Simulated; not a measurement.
Consider the formal exchange of groups at a B–N bond: `CB(N)CCl` + BH₃ → `BB(C)CCl` + NH₃.

Isolated molecules relaxed with PBE0-D4/def2-TZVP; ΔE leaves out vibrations. CCSD(T)/CBS is the MP2 limit (def2-TZVPP, def2-QZVPP) plus CCSD(T) − MP2 in def2-TZVPP, frozen cores. This one scheme is used for every species. Functionals use def2-TZVPP. B3LYP here is the variant with VWN-RPA as its local correlation; programs differ in this. One conformer a species, not always the lowest.

```json
{"level": "PBE-D4", "ΔE (kJ/mol)": "123.0", "difference from CCSD(T)/CBS": "-13.4"}
{"level": "B3LYP-D4", "ΔE (kJ/mol)": "136.5", "difference from CCSD(T)/CBS": "0.1"}
{"level": "ωB97X-V", "ΔE (kJ/mol)": "134.5", "difference from CCSD(T)/CBS": "-1.9"}
{"level": "PBE", "ΔE (kJ/mol)": "122.7", "difference from CCSD(T)/CBS": "-13.7"}
{"level": "B3LYP", "ΔE (kJ/mol)": "136.2", "difference from CCSD(T)/CBS": "-0.2"}
{"level": "MP2/def2-TZVPP", "ΔE (kJ/mol)": "145.4", "difference from CCSD(T)/CBS": "9.0"}
{"level": "CCSD/def2-TZVPP", "ΔE (kJ/mol)": "140.5", "difference from CCSD(T)/CBS": "4.1"}
{"level": "SCS-MP2/def2-QZVPP", "ΔE (kJ/mol)": "144.3", "difference from CCSD(T)/CBS": "7.9"}
{"level": "HF/CBS(def2)", "ΔE (kJ/mol)": "148.5", "difference from CCSD(T)/CBS": "12.1"}
{"level": "CCSD/CBS(def2)", "ΔE (kJ/mol)": "136.8", "difference from CCSD(T)/CBS": "0.4"}
{"level": "CCSD(T)/CBS", "ΔE (kJ/mol)": "136.4", "difference from CCSD(T)/CBS": "0"}
```

Largest T1 diagnostic among the species: 0.011.

From PBE to PBE0 (25 % exact exchange), in def2-TZVPP and without D4, ΔE moves by +5.9 kJ/mol. In def2-TZVPP, CCSD(T) changes the Hartree–Fock value by −8.7 kJ/mol (the triples alone add −0.3 kJ/mol) and MP2 changes it by −3.5 kJ/mol.

CCSD(T)/CBS has its own doubt, a few kJ/mol and more with outer-core shells, so smaller differences from it don't rank the levels.

Wall-clock times of runs on species here (4 to 12 atoms): PBE0-D4/def2-TZVPP single point (4 runs), 0.45 to 3.6 s each; B3LYP-D4/def2-TZVPP single point (4 runs), 0.55 to 6 s each; wB97X-V/def2-TZVPP single point (4 runs), 1.3 to 11 s each; PBE0-D4/def2-TZVP vibrational analysis (3 runs), 3.5 s to 3.1 min each; PBE0-D4/def2-TZVP relaxation (4 runs), 2 to 51 s each; CCSD(T)/def2-TZVPP single point (4 runs), 0.85 s to 1.7 min each. They ran on 2 to 4 threads of various AMD EPYC and Intel Xeon processors (where recorded). Some hosts were shared, and the program was a development build.
